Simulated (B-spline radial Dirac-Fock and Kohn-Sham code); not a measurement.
Scattering functions of Rf⁹⁸⁺

System: rutherfordium as Rf⁹⁸⁺, configuration [He] 2s2 2p2 (predicted ground configuration).

Calculated with a radial B-spline solver, using Dirac-Fock orbitals of the configuration average with a finite nucleus. f₀ is the Fourier transform of the spherical electron density, S the Waller-Hartree incoherent function, and s = sin θ/λ.

```csv
s (Å⁻¹),f₀,S
0,6.000,0.000
0.05,6.000,0.000
0.1,5.999,0.001
0.15,5.998,0.002
0.2,5.997,0.004
0.25,5.995,0.007
0.3,5.993,0.010
0.35,5.991,0.013
0.4,5.988,0.017
0.45,5.985,0.022
0.5,5.982,0.027
0.6,5.974,0.039
0.7,5.964,0.053
0.8,5.953,0.069
0.9,5.941,0.087
1,5.928,0.107
1.1,5.913,0.130
1.2,5.896,0.154
1.4,5.859,0.208
1.6,5.817,0.269
1.8,5.770,0.337
2,5.719,0.412
2.5,5.570,0.623
3,5.396,0.863
3.5,5.203,1.124
4,4.994,1.397
5,4.547,1.950
6,4.091,2.472
```

f₀ starts at the number of electrons, 6. The sum of ⟨r²⟩ over the electrons is 0.009925 bohr².
